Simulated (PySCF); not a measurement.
acetylene (C₂H₂), singlet, at a GFN2-xTB geometry.

Input for PySCF:
```python
from pyscf import gto, scf, dft

mol = gto.Mole()
mol.atom = '''
    C    -0.00000000   -0.00000000   -0.59686216
    C     0.00000000    0.00000000    0.59686216
    H     0.00000000    0.00000000    1.64657465
    H    -0.00000000   -0.00000000   -1.64657465
'''
mol.basis = '6-31g**'
mol.verbose = 3
mol.build()

mf = dft.RKS(mol)
mf.xc = 'blyp'
mf.kernel()
```

Question: Give the HOMO energy at the level PySCF with BLYP/6-31G**.

Answer: -6.49 eV

Question: Give the HOMO-LUMO gap at the level BLYP/6-31G**.

Answer: 7.22 eV

Question: Give the nuclear repulsion energy at the level BLYP/6-31G**.

Answer: 24.9994 Eh
